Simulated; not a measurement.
Values are calculated unless marked as measured or tabulated.
Species: the polonium ion Po18+. Configuration: [Kr] 4d10 4f14 5s2 5p4 (the NIST ground configuration).

Code: a radial shooting solver on a logarithmic mesh with Libxc functionals. Model: Dirac Kohn-Sham, relativistic LDA (MacDonald-Vosko exchange, VWN5 correlation), spin-unpolarised, spherical densities, finite nucleus; open shells fill j = l - 1/2 first; Fermi nuclear charge, rms radius 5.5628 fm.

Energy parts (eV):
total: -600470.16
kinetic: 702078.58
electron-nucleus: -1497108.66
Hartree: 203572.70
exchange-correlation: -9012.78

Orbitals (lengths in bohr, moments of r in powers of bohr):
orbital  occ.  eigenvalue (eV)      <r^2>
1s1/2       2        -92747.79  0.0003389
2s1/2       2        -17072.37   0.005061
2p1/2       2        -16445.85   0.003544
2p3/2       4        -14024.32   0.004718
3s1/2       2        -4440.665    0.03270
3p1/2       2        -4153.758    0.02959
3p3/2       4        -3608.324    0.03585
3d3/2       4        -3135.004    0.02718
3d5/2       6        -3018.937    0.02887
4s1/2       2        -1325.182     0.1547
4p1/2       2        -1198.914     0.1558
4p3/2       4        -1062.101     0.1854
4d3/2       4        -855.3131     0.1890
4d5/2       6        -829.4161     0.1988
4f5/2       6        -558.4210     0.2028
4f7/2       8        -552.1764     0.2078
5s1/2       2        -527.5080     0.6448
5p1/2       2        -478.8230     0.6946
5p3/2       2        -444.0580     0.7984
5d3/2       0        -367.6774     0.9377
5d5/2       0        -361.4741     0.9712
6s1/2       0        -284.2431      1.979

The highest occupied level is 5p3/2 at -444.06 eV. The electron density at the nucleus is 3.165e+06 e/bohr^3. Summed over all electrons, <r^2> = 11.05 bohr^2, which gives a Langevin (diamagnetic) susceptibility term of -8.75 x 10^-6 cm^3/mol. The density falls to 0.001 e/bohr^3 at r = 1.79 bohr.

The run behind this took 0.15 s on one thread (processor not recorded).
